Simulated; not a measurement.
Hf2+, 70 electrons, occupied as [Kr] 4d10 4f14 5s2 5p5 5d2 6s1 (not the ground configuration).

Calculated with a radial shooting solver on a logarithmic mesh with Libxc functionals: scalar-relativistic Kohn-Sham, SCAN, spin-unpolarised, spherical densities, finite nucleus; meta-GGA in the generalised Kohn-Sham scheme; Fermi nuclear charge, rms radius 5.347 fm.

Energy parts (hartree):
total: -15076.3060
kinetic: 16514.6834
electron-nucleus: -37135.8369
Hartree: 5852.9766
exchange-correlation: -308.1291

Orbitals (lengths in bohr, moments of r in powers of bohr):
orbital  occ.  eigenvalue (hartree)      <r^2>
1s          2             -2402.457  0.0004952
2s          2             -412.4540   0.007635
2p          6             -362.1404   0.006284
3s          2             -94.98816    0.04965
3p          6             -79.85776    0.05035
3d         10             -61.92693    0.04192
4s          2             -19.94998     0.2473
4p          6             -14.96422     0.2814
4d         10              -8.49985     0.3323
5s          2              -3.25342      1.422
5p          5              -2.05804      1.970
4f         14              -1.40544     0.5741
5d          2              -0.72996      4.524
6s          1              -0.71287      9.087

The highest occupied level is 6s at -19.398 eV. The electron density at the nucleus is 1.282e+06 e/bohr^3 (large components only). Summed over all electrons, <r^2> = 45.25 bohr^2, which gives a Langevin (diamagnetic) susceptibility term of -35.8 x 10^-6 cm^3/mol.

The run behind this took 0.18 s of wall time on one thread (processor not recorded).
